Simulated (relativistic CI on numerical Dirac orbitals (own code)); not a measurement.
# Rn X: q coefficients and field-shift factors

Method of calculation: Dirac-Coulomb-Breit CI, KLI orbitals optimised for each configuration, derivatives by finite differences, unscaled Slater integrals, QED left out (own radial code, finite nucleus).

Configurations in the expansion (outside the closed core [Kr] 4d10 4f14 5s2): 5p6 5d9, 5p6 5d8 6s, 5p6 5d8 5f, 5p5 5d10, 5p6 5d7 6s2, 5p6 5d8 6p, 5p6 5d7 6s 6p, 5p6 5d8 6d. Levels of other configurations are missing.

With x = (α/α₀)² − 1 an excitation energy changes as ω = ω₀ + qx; K = 2q/ω₀ is the relative enhancement. Terms are leading LS components, so labels can repeat. The field-shift factor is F = δν/δ⟨r²⟩ for the transition from the lowest level.

Lowest level 5p6 5d9 2D_5/2.

```tsv
Level	ω₀ (cm⁻¹)	q (cm⁻¹)	K	F (GHz/fm²)
5p6 5d9 2D_3/2	37364	36150	1.93	4.17
5p6 5d8 6s 4F_9/2	308596	-166300	-1.08	384
5p6 5d8 6s 2F_7/2	318759	-160600	-1.01	373
5p6 5d8 6s 2D_5/2	324994	-165900	-1.02	380
5p6 5d8 6s 2D_3/2	328523	-162200	-0.988	377
5p6 5d8 6s 4F_5/2	348219	-129000	-0.741	385
5p6 5d8 6s 4F_7/2	348699	-129800	-0.745	379
5p6 5d8 6s 4P_1/2	349534	-157600	-0.902	382
5p6 5d8 6s 4P_3/2	359998	-129000	-0.717	387
5p6 5d8 6s 2F_5/2	362213	-127100	-0.702	378
5p6 5d8 6s 2P_3/2	368949	-126000	-0.683	379
5p6 5d8 6s 2G_9/2	371710	-130700	-0.703	382
5p6 5d8 6s 2G_7/2	373215	-128500	-0.689	380
5p6 5d8 6s 2P_1/2	375087	-127900	-0.682	373
5p6 5d8 6s 2D_3/2	394524	-96540	-0.489	385
5p6 5d8 6s 2F_5/2	396855	-91440	-0.461	382
5p6 5d8 6s 2S_1/2	434296	-97720	-0.45	385
5p6 5d8 6p 4D°_7/2	443055	-135900	-0.614	62.9
5p6 5d8 6p 2G°_9/2	447772	-135100	-0.604	62.4
5p6 5d8 6p 2D°_3/2	456764	-137500	-0.602	64.5
5p6 5d8 6p 2F°_5/2	458651	-135100	-0.589	63.5
5p6 5d8 6p 2P°_1/2	480027	-126300	-0.526	63.1
5p6 5d8 6p 4D°_5/2	480842	-98430	-0.409	65.8
```

At this charge energies of transitions that change n are usually good to better than 1 %, and those within a shell (Δn = 0) to a few per cent. Levels and lines within the n = 5 or 6 shells can be off by up to 10 % or somewhat more, and those that change n by about 2 %, since core polarisation is missing.
